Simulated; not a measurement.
The gradient vanishes at this geometry of TiF2Cl2 (point group C2v).

```xyz
5

Ti    -0.0826    -0.0826     0.0097
Cl     2.1632    -0.1233    -0.1214
Cl    -0.1233     2.1632    -0.1214
F     -1.8609    -0.0964     0.1165
F     -0.0964    -1.8609     0.1165
```
Charge 0, spin multiplicity 1.

Question: A frequency calculation with B3LYP (VWN5)/def2-TZVP, restricted follows. What does it show?

Answer: First-order saddle, 168i cm⁻¹. Harmonic wavenumbers (cm⁻¹): 168i, 92, 174, 205, 295, 364, 412, 690, 718. The lowest imaginary mode moves mainly F4, F5. Stepping along it and relaxing lowers the energy by 55.9 kcal/mol: the bonds are kept, in a shape that is tetrahedral (that point against this one: Cl–Ti 2.19 against 2.25 Å; sorted bond angles differing by up to 69°), and the point group is then C2v (minimum).
